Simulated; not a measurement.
`C[O][Sn]([Cl])([Cl])[Cl]` + NH₃ → `[NH2][Sn]([Cl])([Cl])[Cl]` + CH₃OH at 500 K and 1 bar (ligand exchange at the Sn–O bond).

Computed with an electronic-structure code on PBE0-D4/def2-TZVP structures; ΔE is electronic, products minus reactants. CCSD(T)/CBS is the MP2 limit (def2-TZVPP, def2-QZVPP) plus CCSD(T) − MP2 in def2-TZVPP, frozen cores. This one scheme is used for every species. Elements past krypton have def2 core potentials. For Sn outer-core shells are correlated without core-valence functions, which leaves a few kJ/mol of doubt a bond. Each species was taken in one conformer, which may not be the lowest.

```
                    species  CCSD(T)/CBS energy (Eh)  H − E (kJ/mol)  S (J/(mol·K))
 `C[O][Sn]([Cl])([Cl])[Cl]`              -1708.53518           174.0          499.3
                        NH₃                -56.50880           108.2          211.8
`[NH2][Sn]([Cl])([Cl])[Cl]`              -1649.42005           124.6          461.4
                      CH₃OH               -115.61712           157.0          265.4
```

H − E and S are ideal-gas, rigid-rotor, harmonic terms from PBE0-D4/def2-TZVP, for one conformer and one mirror image of each species. 1 Eh = 2625.50 kJ/mol, R = 8.31446 J/(mol·K).

Q: By hand: ΔE, ΔH, ΔS and ΔG.

A: ΔE = (-1649.42005) + (-115.61712) − (-1708.53518) − (-56.50880) = 0.00681 Eh = 17.9 kJ/mol. Δ(H − E) = 124.6 + 157.0 − 174.0 − 108.2 = -0.6, so ΔH = 17.3 kJ/mol. ΔS = 461.4 + 265.4 − 499.3 − 211.8 = 15.7 J/(mol·K). ΔG = 17.3 − 500 × (15.7)/1000 = 9.5 kJ/mol.

Q: By hand: the equilibrium constant, and the temperature at which ΔG would vanish if ΔH and ΔS stayed fixed.

A: log₁₀ K = −ΔG/(RT ln 10) = -1.0. ΔG = 0 at ΔH/ΔS = 1102 K, though so small a ΔS makes that figure unsure.

TΔS isn't small against ΔH here. A doubt of 5 kJ/mol in ΔE shifts log₁₀ K by 0.5 here. Other conformers and mirror images would add mixing entropy, several J/(mol·K) or more a flexible species. Modes under 60 cm⁻¹, often nearly free rotors, make the harmonic entropy too high. These are equilibria of isolated gas molecules and say nothing of rates. Largest T1 diagnostic: 0.012 (customary marks: 0.02 for closed shells, 0.045 for open ones).

Wall times of runs on species here (4 to 9 atoms): PBE0-D4/def2-TZVPP single point (4 runs), 0.46 to 10 s each on 2 to 4 threads; MP2/def2-QZVPP single point (2 runs), 11 to 34 s each on 2 to 4 threads, plus one NVIDIA H100 GPU for one of the runs; PBE0-D4/def2-TZVP relaxation (4 runs), 2.4 to 76 s each on 2 to 4 threads; PBE0-D4/def2-TZVP vibrational analysis (4 runs), 7.5 s to 8.9 min each on 2 to 4 threads. They ran on AMD EPYC 7R13 or Arm Neoverse V1 (where recorded). Some hosts and some GPUs were shared, and the program was a development build.
